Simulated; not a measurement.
**Nudged elastic band run: ClH7OSi2**

input.yaml

```yaml
crystal:
  periodic: [false, false, false]
  atoms:
    - { symbol: Si, position_ang: [0.858043, 0.313714, 0.003663] }
    - { symbol: Cl, position_ang: [0.607583, -0.180196, 2.018759] }
    - { symbol: H, position_ang: [2.284977, 0.638622, -0.178212] }
    - { symbol: H, position_ang: [0.027741, 1.486903, -0.303279] }
    - { symbol: H, position_ang: [0.498648, -0.853116, -0.815218] }
    - { symbol: O, position_ang: [-2.359257, -0.448979, 0.495384] }
    - { symbol: Si, position_ang: [-3.841098, -1.070054, 0.106914] }
    - { symbol: H, position_ang: [-3.863244, -2.543723, 0.261131] }
    - { symbol: H, position_ang: [-4.903611, -0.501754, 0.969879] }
    - { symbol: H, position_ang: [-4.098816, -0.713187, -1.300609] }
    - { symbol: H, position_ang: [-1.998663, -0.56103, 1.362685] }
basis:
  gaussian: { orbitals: def2-SVP }
hamiltonian:
  xc: hf
neb:
  order_check: false
  images: 7
  f_tol: 0.05
  max_iterations: 60
  final_atoms:
    - { symbol: Si, position_ang: [-0.13992173, -0.09849536, -0.56852211] }
    - { symbol: Cl, position_ang: [-0.85352122, 0.64543014, 3.3853718] }
    - { symbol: H, position_ang: [0.94565341, -0.83107485, 0.11094354] }
    - { symbol: H, position_ang: [0.10759224, 1.35432749, -0.49492716] }
    - { symbol: H, position_ang: [-0.21124784, -0.5183313, -1.98667991] }
    - { symbol: O, position_ang: [-1.57836822, -0.44456934, 0.17873988] }
    - { symbol: Si, position_ang: [-3.10452215, -1.05033056, -0.02846895] }
    - { symbol: H, position_ang: [-3.03304218, -2.46594084, -0.44986525] }
    - { symbol: H, position_ang: [-3.81265366, -0.9456708, 1.26169037] }
    - { symbol: H, position_ang: [-3.82129497, -0.2709098, -1.06086753] }
    - { symbol: H, position_ang: [-1.28637069, 0.19276521, 2.27368234] }
  initial_path:
    images:
      - { positions_ang: [[0.858043, 0.313714, 0.003663], [0.607583, -0.180196, 2.018759], [2.284977, 0.638622, -0.178212], [0.027741, 1.486903, -0.303279], [0.498648, -0.853116, -0.815218], [-2.359257, -0.448979, 0.495384], [-3.841098, -1.070054, 0.106914], [-3.863244, -2.543723, 0.261131], [-4.903611, -0.501754, 0.969879], [-4.098816, -0.713187, -1.300609], [-1.998663, -0.56103, 1.362685]] }
      - { positions_ang: [[0.64504026, 0.22850948, 0.00136618], [0.46039262, -0.14585813, 2.13266745], [2.05874895, 0.46652569, -0.25840163], [-0.14462628, 1.41017948, -0.347618], [0.19739528, -0.94041861, -0.73529498], [-2.23679118, -0.33571692, 0.5287046], [-3.66322205, -1.02216036, 0.06864581], [-3.56129029, -2.46114616, 0.09605109], [-4.73242773, -0.6236486, 0.95733111], [-3.97694699, -0.58504616, -1.2870098], [-1.83396958, -0.4240197, 1.46465517]] }
      - { positions_ang: [[0.43203752, 0.14330496, -0.00093064], [0.31320224, -0.11152026, 2.24657589], [1.8325209, 0.29442938, -0.33859127], [-0.31699356, 1.33345597, -0.39195701], [-0.10385743, -1.02772122, -0.65537195], [-2.11432537, -0.22245485, 0.56202521], [-3.48534611, -0.97426672, 0.03037762], [-3.25933658, -2.37856931, -0.06902881], [-4.56124447, -0.74554321, 0.94478322], [-3.85507799, -0.45690533, -1.27341059], [-1.66927617, -0.28700941, 1.56662533]] }
      - { positions_ang: [[0.21903478, 0.05810044, -0.00322746], [0.16601187, -0.0771824, 2.36048434], [1.60629286, 0.12233306, -0.4187809], [-0.48936085, 1.25673245, -0.43629601], [-0.40511015, -1.11502383, -0.57544893], [-1.99185955, -0.10919277, 0.59534581], [-3.30747016, -0.92637308, -0.00789056], [-2.95738287, -2.29599247, -0.23410872], [-4.3900612, -0.86743781, 0.93223533], [-3.73320898, -0.32876449, -1.25981139], [-1.50458275, -0.14999911, 1.6685955]] }
      - { positions_ang: [[0.00603204, -0.02710408, -0.00552428], [0.01882149, -0.04284453, 2.47439278], [1.38006481, -0.04976325, -0.49897054], [-0.66172813, 1.18000894, -0.48063502], [-0.70636286, -1.20232644, -0.49552591], [-1.86939374, 0.00406931, 0.62866641], [-3.12959422, -0.87847944, -0.04615875], [-2.65542915, -2.21341562, -0.39918862], [-4.21887793, -0.98933242, 0.91968744], [-3.61133998, -0.20062365, -1.24621218], [-1.33988933, -0.01298882, 1.77056566]] }
      - { positions_ang: [[-0.0304564, -0.0449519, -0.14627374], [-0.19926419, 0.12922414, 2.70213754], [1.27146196, -0.24509115, -0.34649202], [-0.46939804, 1.22358857, -0.48420805], [-0.58258411, -1.03132766, -0.86831441], [-1.79663736, -0.10809035, 0.51618478], [-3.1233262, -0.92144222, -0.0417363], [-2.74983241, -2.27654693, -0.41185778], [-4.11732186, -0.97841701, 1.00518817], [-3.66382873, -0.21819519, -1.19987602], [-1.32650967, 0.03844969, 1.89634483]] }
      - { positions_ang: [[-0.06694484, -0.06279972, -0.2870232], [-0.41734987, 0.30129281, 2.92988229], [1.16285911, -0.44041905, -0.1940135], [-0.27706794, 1.26716821, -0.48778109], [-0.45880535, -0.86032887, -1.24110291], [-1.72388098, -0.22025001, 0.40370315], [-3.11705818, -0.964405, -0.03731385], [-2.84423567, -2.33967823, -0.42452694], [-4.01576579, -0.96750161, 1.0906889], [-3.71631747, -0.23576672, -1.15353986], [-1.31313001, 0.0898882, 2.022124]] }
      - { positions_ang: [[-0.10343328, -0.08064754, -0.42777265], [-0.63543555, 0.47336148, 3.15762704], [1.05425626, -0.63574695, -0.04153498], [-0.08473785, 1.31074785, -0.49135413], [-0.33502659, -0.68933008, -1.61389141], [-1.6511246, -0.33240968, 0.29122151], [-3.11079017, -1.00736778, -0.0328914], [-2.93863892, -2.40280953, -0.4371961], [-3.91420972, -0.9565862, 1.17618963], [-3.76880622, -0.25333826, -1.10720369], [-1.29975035, 0.14132671, 2.14790317]] }
      - { positions_ang: [[-0.13992173, -0.09849536, -0.56852211], [-0.85352122, 0.64543014, 3.3853718], [0.94565341, -0.83107485, 0.11094354], [0.10759224, 1.35432749, -0.49492716], [-0.21124784, -0.5183313, -1.98667991], [-1.57836822, -0.44456934, 0.17873988], [-3.10452215, -1.05033056, -0.02846895], [-3.03304218, -2.46594084, -0.44986525], [-3.81265366, -0.9456708, 1.26169037], [-3.82129497, -0.2709098, -1.06086753], [-1.28637069, 0.19276521, 2.27368234]] }
```

Launched with:

```bash
$ dft run input.yaml --threads 2 --pin off --max-ram 3072MiB --backend cpu --events-out ev --progress --plain --runs-dir out
```

Output, in part (warnings, iteration lines, the closing report on the highest movable image, with atoms numbered from 0):

```
NEB end point (image 0): max|allowed force component| = 1.923e-2 eV/Å (the criterion of neb.relax_end_points is 1.000e-2)
NEB end point (image 8): max|allowed force component| = 1.763e-2 eV/Å (the criterion of neb.relax_end_points is 1.000e-2)
NEB iter   1: max|band force component| = 6.828e0 eV/Å  barrier→ = 3.6365 eV  barrier← = 3.7602 eV  Δτ_max = 0.2000 Å  (242 SCF iters)
NEB iter   2: max|band force component| = 3.384e0 eV/Å  barrier→ = 2.3130 eV  barrier← = 2.4368 eV  Δτ_max = 0.2000 Å  (187 SCF iters)
NEB iter   3: max|band force component| = 1.183e1 eV/Å  barrier→ = 1.8578 eV  barrier← = 1.9816 eV  Δτ_max = 0.1016 Å  (177 SCF iters)
NEB iter   4: max|band force component| = 2.758e0 eV/Å  barrier→ = 1.5808 eV  barrier← = 1.7046 eV  Δτ_max = 0.1980 Å  (163 SCF iters)
NEB iter   5: max|band force component| = 1.332e0 eV/Å  barrier→ = 1.5293 eV  barrier← = 1.6530 eV  Δτ_max = 0.1306 Å  (154 SCF iters)
NEB iter   6: max|band force component| = 9.426e-1 eV/Å  barrier→ = 1.4686 eV  barrier← = 1.5923 eV  Δτ_max = 0.1890 Å  (156 SCF iters)
NEB iter   7: max|band force component| = 5.151e-1 eV/Å  barrier→ = 1.2833 eV  barrier← = 1.4071 eV  Δτ_max = 0.2000 Å  (165 SCF iters)
NEB iter   8: max|band force component| = 5.138e-1 eV/Å  barrier→ = 1.2652 eV  barrier← = 1.3890 eV  CI = image 4  Δτ_max = 0.2000 Å  (174 SCF iters)
NEB iter   9: max|band force component| = 1.978e0 eV/Å  barrier→ = 1.5760 eV  barrier← = 1.6998 eV  CI = image 4  Δτ_max = 0.1001 Å  (172 SCF iters)
NEB iter  10: max|band force component| = 1.629e0 eV/Å  barrier→ = 1.5028 eV  barrier← = 1.6265 eV  CI = image 4  Δτ_max = 0.1706 Å  (156 SCF iters)
NEB iter  11: max|band force component| = 8.865e-1 eV/Å  barrier→ = 1.3570 eV  barrier← = 1.4808 eV  CI = image 4  Δτ_max = 0.2000 Å  (154 SCF iters)
NEB iter  12: max|band force component| = 4.621e-1 eV/Å  barrier→ = 1.3007 eV  barrier← = 1.4244 eV  CI = image 4  Δτ_max = 0.1365 Å  (155 SCF iters)
NEB iter  13: max|band force component| = 5.644e-1 eV/Å  barrier→ = 1.2838 eV  barrier← = 1.4076 eV  CI = image 4  Δτ_max = 0.0686 Å  (152 SCF iters)
NEB iter  14: max|band force component| = 4.071e-1 eV/Å  barrier→ = 1.2715 eV  barrier← = 1.3953 eV  CI = image 4  Δτ_max = 0.1352 Å  (152 SCF iters)
NEB iter  15: max|band force component| = 1.993e-1 eV/Å  barrier→ = 1.2618 eV  barrier← = 1.3855 eV  CI = image 4  Δτ_max = 0.1157 Å  (154 SCF iters)
NEB iter  16: max|band force component| = 2.365e-1 eV/Å  barrier→ = 1.2626 eV  barrier← = 1.3864 eV  CI = image 4  Δτ_max = 0.0578 Å  (153 SCF iters)
NEB iter  17: max|band force component| = 2.071e-1 eV/Å  barrier→ = 1.2631 eV  barrier← = 1.3868 eV  CI = image 4  Δτ_max = 0.0578 Å  (152 SCF iters)
NEB iter  18: max|band force component| = 1.801e-1 eV/Å  barrier→ = 1.2598 eV  barrier← = 1.3835 eV  CI = image 4  Δτ_max = 0.0578 Å  (153 SCF iters)
NEB iter  19: max|band force component| = 1.565e-1 eV/Å  barrier→ = 1.2570 eV  barrier← = 1.3808 eV  CI = image 4  Δτ_max = 0.0578 Å  (156 SCF iters)
NEB iter  20: max|band force component| = 8.051e-2 eV/Å  barrier→ = 1.2551 eV  barrier← = 1.3789 eV  CI = image 4  Δτ_max = 0.0577 Å  (154 SCF iters)
NEB iter  21: max|band force component| = 1.270e-1 eV/Å  barrier→ = 1.2539 eV  barrier← = 1.3777 eV  CI = image 4  Δτ_max = 0.0289 Å  (156 SCF iters)
NEB iter  22: max|band force component| = 8.718e-2 eV/Å  barrier→ = 1.2535 eV  barrier← = 1.3772 eV  CI = image 4  Δτ_max = 0.0290 Å  (156 SCF iters)
NEB iter  23: max|band force component| = 6.857e-2 eV/Å  barrier→ = 1.2532 eV  barrier← = 1.3770 eV  CI = image 4  Δτ_max = 0.0289 Å  (156 SCF iters)
NEB iter  24: max|band force component| = 8.379e-2 eV/Å  barrier→ = 1.2531 eV  barrier← = 1.3768 eV  CI = image 4  Δτ_max = 0.0145 Å  (158 SCF iters)
NEB iter  25: max|band force component| = 4.583e-2 eV/Å  barrier→ = 1.2529 eV  barrier← = 1.3767 eV  CI = image 4  Δτ_max = 0.0000 Å  (343 SCF iters)
Total energy: -30366.41659013 eV, -1115.9452265910 hartree
Atom 0 at    -0.116517     0.040629    -0.105252 Å, force     0.005629    -0.011346    -0.003348 eV/Å
Atom 1 at     0.036313     0.793492     2.321081 Å, force     0.001639     0.005539     0.000333 eV/Å
Atom 2 at     0.986731    -0.864956     0.221902 Å, force    -0.004621     0.004713    -0.002548 eV/Å
Atom 3 at     0.103132     1.447332    -0.446113 Å, force     0.000949    -0.000250     0.002786 eV/Å
Atom 4 at    -0.640756    -0.533738    -1.394644 Å, force     0.003428     0.001319    -0.003159 eV/Å
Atom 5 at    -1.746208    -0.356130     0.662822 Å, force     0.011503     0.001158    -0.005655 eV/Å
Atom 6 at    -3.181020    -1.096064     0.043906 Å, force    -0.002117    -0.000215     0.004731 eV/Å
Atom 7 at    -2.831410    -2.461696    -0.365819 Å, force    -0.000985     0.002981    -0.000822 eV/Å
Atom 8 at    -4.117633    -1.074956     1.176497 Å, force     0.001647    -0.001408    -0.000917 eV/Å
Atom 9 at    -3.645922    -0.277752    -1.082143 Å, force    -0.001157     0.000170     0.002138 eV/Å
Atom 10 at    -1.634406    -0.048963     1.588859 Å, force    -0.015915    -0.002661     0.006462 eV/Å
Dipole moment:    -1.011427    -0.583097    -0.685573 e Å
```

It converged. A vibrational analysis at the climbing image gives one clearly imaginary mode, 130i cm⁻¹: a first-order saddle point. The orbitals stay closed-shell, which can raise the energy where a bond breaks towards radicals; this wasn't checked here.

Final band (atoms are numbered from 1 in the order of the input):

```tsv
image	path coordinate (Å)	energy (kJ/mol)	Si1–Cl2 (Å)	O6–H11 (Å)	Si1–O6 (Å)
0	0.00	0.0	2.09	0.95	3.34
1	1.20	0.4	2.09	0.95	3.35
2	2.39	6.8	2.09	0.95	3.24
3	3.59	81.3	2.15	0.94	2.55
4	4.78	120.9	2.55	0.98	1.84
5	5.38	83.6	2.82	1.42	1.73
6	5.98	2.5	3.32	1.86	1.67
7	6.58	-10.8	3.78	2.18	1.66
8	7.17	-11.9	4.09	2.21	1.66
```

The run took 3.3 min on 2 threads of Arm Neoverse V1, with other jobs on the host, peak memory 0.21 GiB.
